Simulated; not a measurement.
Trial structure: O4Si4, start arrangement: square antiprism, atoms in the order Si-O-Si-O-Si-O-Si-O.

```xyz
8

Si     1.2264     0.0000     0.7284
O      0.0000     1.2264     0.7284
Si    -1.2264     0.0000     0.7284
O      0.0000    -1.2264     0.7284
Si     0.8672     0.8672    -0.7284
O     -0.8672     0.8672    -0.7284
Si    -0.8672    -0.8672    -0.7284
O      0.8672    -0.8672    -0.7284
```
Charge 0, spin multiplicity 1.

Method: PBE/def2-SVP, restricted as run.

After 7 energy evaluations the energy has fallen by 480.1 kcal/mol and the atoms rearrange to a network that is three-dimensional, 12 bonds (4 O with 3 neighbours, 4 Si with 3 neighbours). Against the start: the same 12 Si–O pairs are counted as bonds; the short contacts Si1–Si5 and Si3–Si7 open from 1.73 to 2.81 Å. The end point (Td): minimum.

Final geometry:
```xyz
8

Si     1.2987    -0.5379     0.9941
O      0.4774     1.1525     0.8821
Si    -1.2987     0.5379     0.9941
O     -0.4774    -1.1525     0.8821
Si     0.5380     1.2987    -0.9940
O     -1.1525     0.4774    -0.8821
Si    -0.5380    -1.2987    -0.9940
O      1.1525    -0.4774    -0.8821
```

Another start of this set ends 11.1 kcal/mol lower at this level (three-dimensional, 8 bonds (4 O with 2 neighbours, 4 Si with 2 neighbours); D2d). The multiplicity was held at 1; other spin states were not compared, and one may lie lower. Bonds are judged by distance (1.2 times the sum of covalent radii, 1.32 for bridging hydrogen, 1.5 where pieces are held stiffly; atoms across a flat four-ring of two O, N, S or halogen bridges, and doubly bridged s-block atoms, are not joined).
